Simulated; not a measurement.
Numerical settings for the californium ion Cf2+, [Rn] 5f10. All-electron calculation, Dirac Kohn-Sham, LDA (Slater exchange, Perdew-Wang correlation), spin-unpolarised, spherical densities, finite nucleus; open shells fill j = l - 1/2 first; Fermi nuclear charge, rms radius 5.84 fm (estimated from 0.836 A^(1/3) + 0.57 fm). Program: a radial shooting solver on a logarithmic mesh with Libxc functionals. The defaults (mesh step 0.008 in ln r, mesh end at 40 bohr or more with all orbitals vanishing there, Anderson mixing 0.5 over 9 steps, residual threshold near 1e-9 with the energy settled to 1e-9 hartree or 1e-11 of itself, here a cap of 94 iterations) give E = -33058.847 hartree and 5f7/2 at -17.517 eV in 16 iterations. Run on one thread of a shared host, so times are rough (Arm Neoverse N1): 0.26 s of CPU time, 0.26 s wall, 16 iterations on 2299 mesh points. Changes against that run (0 stands for a change within the tolerance of the run):

setting                    iterations  converged  E (mhartree)  e(5f7/2) (meV)  CPU (s)
mesh step in ln r 0.08              2         no      diverged               -     0.02
mesh step in ln r 0.05             16        yes        +0.707         -0.0793     0.07
mesh step in ln r 0.2               4         no      diverged               -     0.01
mesh end (bohr) 400                16        yes             0               0     0.27
mesh end (bohr) 5                  16        yes         +7.71            +273     0.24
residual threshold 0.1              9        yes       +0.0175           -51.8     0.19
residual threshold 1e-13           24        yes             0               0     0.33
mixing 0.05                        24        yes             0               0     0.38
linear mixing, mixing 0.5          30        yes             0               0      0.4
linear mixing, mixing 0.2          88        yes             0               0     0.98
mixing history 20                  22        yes             0               0     0.32
iteration cap 8                     8         no       +0.0175           -51.8     0.14

Settings that end as converged yet miss the energy by more than 1 mhartree: mesh end (bohr) 5 (+0.00771 hartree). A mesh that ends early acts as a hard wall.
